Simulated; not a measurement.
SiEtMe3 (C5H14Si). Total charge 0; singlet. Geometry PBE-D4/def2-SVP.

```xyz
20

C    -1.269    0.738    0.368
C    -2.369   -0.333    0.323
C     0.486   -0.643   -1.793
C     1.016   -1.195    1.206
C     1.689    1.579    0.001
Si    0.482    0.117   -0.055
H    -1.511    1.568   -0.334
H    -1.227    1.207    1.377
H    -3.368    0.078    0.580
H    -2.455   -0.790   -0.685
H    -2.165   -1.160    1.036
H    -0.182   -1.528   -1.850
H     1.506   -0.974   -2.081
H     0.142    0.090   -2.552
H     2.038   -1.567    0.986
H     0.332   -2.069    1.196
H     1.021   -0.781    2.236
H     1.703    2.049    1.007
H     1.405    2.361   -0.734
H     2.724    1.253   -0.234
```

Question: Estimate the orbital energies around the gap (eV) with PBE-D4/def2-SVP, PBE-D4/def2-TZVP, r2SCAN-D4/def2-TZVP, PBE0-D4/def2-SVP, CAM-B3LYP-D4/def2-TZVP.

Answer: 
```tsv
orbital	PBE-D4/def2-SVP	PBE-D4/def2-TZVP	r2SCAN-D4/def2-TZVP	PBE0-D4/def2-SVP	CAM-B3LYP-D4/def2-TZVP
HOMO−5	-8.93	-9.04	-9.41	-10.47	-12.00
HOMO−4	-8.64	-8.72	-9.04	-10.14	-11.62
HOMO−3	-8.02	-8.11	-8.44	-9.49	-11.00
HOMO−2	-6.93	-7.01	-7.29	-8.28	-9.71
HOMO−1	-6.90	-6.97	-7.26	-8.25	-9.68
HOMO	-6.46	-6.53	-6.78	-7.77	-9.18
LUMO	0.60	0.06	0.77	1.41	1.56
LUMO+1	1.39	0.79	1.46	2.24	2.37
LUMO+2	1.61	1.03	1.70	2.48	2.64
LUMO+3	1.82	1.18	1.86	2.71	2.76
LUMO+4	2.09	1.59	2.26	3.02	3.27
LUMO+5	2.13	1.62	2.34	3.05	3.31
```

Wall time of the runs with 20 atoms in the input: PBE-D4/def2-SVP single point, 1.8 s; PBE0-D4/def2-SVP single point, 2.3 s; PBE-D4/def2-TZVP single point, 4.2 s; CAM-B3LYP-D4/def2-TZVP single point, 6 s; r2SCAN-D4/def2-TZVP single point, 6 s. They ran on 4 threads of Arm Neoverse V1. This isn't a like-for-like benchmark. The hosts were shared, and the program was a development build.
